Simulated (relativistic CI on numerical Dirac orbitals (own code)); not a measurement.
Method of calculation: Dirac-Coulomb-Breit CI, orbitals from a KLI potential per configuration, model QED, unscaled Slater integrals (own radial code, finite nucleus).

The strongest absorption lines from the ground level of an ion, among the configurations computed and to levels below about 1190 eV (vacuum wavelength in nm, gf): 1.0520 (0.00011), 1.0582 (0.00013), 1.1027 (0.53), 1.2574 (0.035), 1.2888 (0.0098), 1.2961 (0.66), 1.3138 (0.14), 1.3645 (0.00023).

**Question.** Which ion is it?
A. Ds LIII
B. Ds LI
C. Fl LV
D. Ds XLIX

**Answer.** B. Ds LI has 60 electrons and the ground level 4d¹⁰4f¹⁴ ¹S0; the strongest line goes to 4d¹⁰4f¹³5d ¹P°1. The pattern of lines fixes the number of electrons, and along that sequence the line energies rise steadily with the charge (about as its square where n changes within one kind of shell, about linearly where n is kept but much faster in heavy ions where fine structure, which grows about as Z⁴, sets the gap, and irregularly where shells cross), which fixes Z. Configurations outside the model, such as inner-shell arrays, can give stronger lines. At this charge energies of transitions that change n are usually good to better than 1 %, and those within a shell (Δn = 0) to a few per cent.

LS names give the leading component of a level, which can be under half, so a name can repeat, a term be missing and a line seem to break the LS rules.

Cost: the calculation behind this took 1.1 s (wall time) on one thread (processor not recorded).
